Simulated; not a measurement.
Reactions of `CC(C)C(C)Cl`.

Computed with an electronic-structure code on PBE0-D4/def2-TZVP structures; ΔE is electronic, products minus reactants. CCSD(T)/CBS adds triple-zeta CCSD(T) − MP2 to the extrapolated MP2 energy (def2 sets, frozen cores). This one scheme is used for every species. DFT in def2-TZVPP. def2 core potentials past Kr. For Ga, Sn, Zr outer-core shells are correlated without core-valence functions, which leaves a few kJ/mol of doubt a bond. Scalar relativity is left out up to krypton. One conformer a species, not always the lowest.

```csv
reaction,PBE-D4 (kcal/mol),B2PLYP (kcal/mol),CCSD(T)/CBS(def2) (kcal/mol)
`CC(C)C(C)Cl` + `[NH2][Zr]([Cl])([Cl])[Cl]` → `CC(C)[NH][Zr]([Cl])([Cl])[Cl]` + `CCCl`,4.1,4.2,5.0
`CC(C)C(C)Cl` + `OBF` → `COBF` + `CC(C)CCl`,13.7,12.9,15.3
`CC(C)C(C)Cl` + `C#CC(F)(F)F` → `CC#CC(F)(F)F` + `CCC(C)Cl`,-9.7,-9.2,-6.4
`CC(C)C(C)Cl` + `CNC(C)=O` → `CC(=O)N(C)C` + `CCC(C)Cl`,6.1,6.4,7.4
`CC(C)C(C)Cl` + `[OH][SnH2][F]` → `CC(C)[O][SnH2][F]` + `CCCl`,8.5,8.0,9.9
`CC(C)C(C)Cl` + `OB(S)S` → `COB(S)S` + `CCC(C)Cl`,10.7,10.2,12.1
`CC(C)C(C)Cl` + `CF` → `CC(Cl)CF` + `CCC`,-2.5,-3.2,-1.2
`CC(C)C(C)Cl` + `[CH3][Ga]([F])[SH]` → `C[S][Ga]([CH3])[F]` + `CC(C)CCl`,5.4,5.8,6.9
`CC(C)C(C)Cl` + `[CH3][SnH]([OH])[SH]` → `C[O][SnH]([CH3])[SH]` + `CCC(C)Cl`,12.9,12.8,14.5
```

Largest T1 diagnostic: 0.015, for `[NH2][Zr]([Cl])([Cl])[Cl]`.

Wall times of runs on species here: PBE0-D4/def2-TZVP vibrational analysis (17 runs), 7.5 s to 5.7 min each. They ran on 2 to 4 threads of various AMD EPYC, Arm Neoverse and Intel Xeon processors (where recorded), plus one NVIDIA H100 GPU for 2 of the runs. Some shared hosts and GPUs; development build.
